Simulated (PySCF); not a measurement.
Ta (SMILES [Ta]), quartet (core potentials on Ta); PySCF with SVWN5/def2-SVP.

This input is right and runs as meant.

PySCF was given this input:
```python
from pyscf import gto, scf, dft

mol = gto.Mole()
mol.atom = '''
    Ta    0.00000000    0.00000000    0.00000000
'''
mol.basis = 'def2-svp'
mol.ecp = {'Ta': 'def2-svp'}
mol.spin = 3
mol.verbose = 4
mol.build()

mf = dft.UKS(mol)
mf.xc = 'lda,vwn'
mf.kernel()
mf.analyze()
```

It converges to -56.69211 Eh.

Edit:
```diff
 mf.xc = 'lda,vwn'
+mf.max_cycles = 200
+mf.conv_tol = 1e-2
 mf.kernel()
```

Q: What does the program do after this edit?

A: mf.max_cycles is no attribute (max_cycle is), and conv_tol is loose. The run ends without an error, but with the wrong result: -56.63928 Eh against -56.69211 Eh for the correct input (33.15 kcal/mol).

Edit:
```diff
 mf.xc = 'lda,vwn'
+mf.grids.level = 0
 mf.kernel()
```

Q: What does the program do after this edit?

A: grids.level = 0 is a very coarse grid (3224 points against the default's 24008), but for this lone atom's energy it matters little. The run ends without an error and gives nearly the same energy, -17.2 µEh from the correct input's -56.69211 Eh.

Edit:
```diff
 mf.xc = 'lda,vwn'
+mf.max_cycle = 4
 mf.kernel()
```

Q: What does the program do after this edit?

A: max_cycle is too small for the SCF. The run doesn't converge: `SCF not converged.`.
